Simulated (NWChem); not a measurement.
```tsv
	SMILES	formula	geometry optimised at
A	C[SiH2][SiH3]	CH8Si2	PBE0/def2-SVP
B	C=C=CC(F)F	C4H4F2	PBE0/def2-SVP
C	[NH]=[Mo](=[O])([F])[SH]	MoNH2SOF	PBE0/def2-SVP
D	Cl/C(C)=C/F	C3H4ClF	PBE0/def2-SVP
```

Q: Rank by dipole moment, lowest first, as NWChem gives it at PBE/def2-SVP; def2 core potentials past Kr. Flexible species stand in one conformer each, which need not be the lowest.

A: D (0.47 D), A (0.96 D), B (2.14 D), C (2.43 D)
